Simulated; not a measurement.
The numbers below are computed, except where a source is named.
Yb3+, configuration [Kr] 4d10 4f13 5s2 5p5 6s1 (not the ground configuration). Level of theory: scalar-relativistic Kohn-Sham, PBEsol, spin-unpolarised, spherical densities, point nucleus (a radial shooting solver on a logarithmic mesh with Libxc functionals).

Normalised radial functions P(r) = r R(r), r in bohr:

| r | 4s | 6p |
|---|---|---|
| 0.00382 | 0.3333 | 0.0053 |
| 0.006027 | 0.4051 | 0.0111 |
| 0.009585 | 0.4240 | 0.0229 |
| 0.01512 | 0.3111 | 0.0434 |
| 0.02386 | -0.0078 | 0.0728 |
| 0.03765 | -0.4693 | 0.0971 |
| 0.0594 | -0.6632 | 0.0757 |
| 0.09371 | -0.0287 | -0.0301 |
| 0.1479 | 0.9369 | -0.1378 |
| 0.2333 | 0.3444 | -0.0291 |
| 0.3681 | -1.4197 | 0.1967 |
| 0.5807 | -1.3970 | 0.0368 |
| 0.9162 | -0.3615 | -0.3243 |
| 1.457 | -0.0211 | -0.1397 |
| 2.299 | -0.0002 | 0.4732 |
| 3.627 | 0.0000 | 0.6009 |
| 5.723 | 0.0000 | 0.1962 |
| 9.029 | 0.0000 | 0.0122 |

4s: eigenvalue -500.08 eV, 3 radial nodes at r = 0.0237, 0.0949, 0.255 bohr, <r> = 0.488 bohr, 90 % of the charge inside 0.701 bohr. 6p (empty): eigenvalue -19.950 eV, 4 radial nodes at r = 0.0846, 0.246, 0.606, 1.63 bohr, <r> = 3.35 bohr, 90 % of the charge inside 4.76 bohr.

The calculation behind this took 0.16 s of wall time on one thread (processor not recorded).
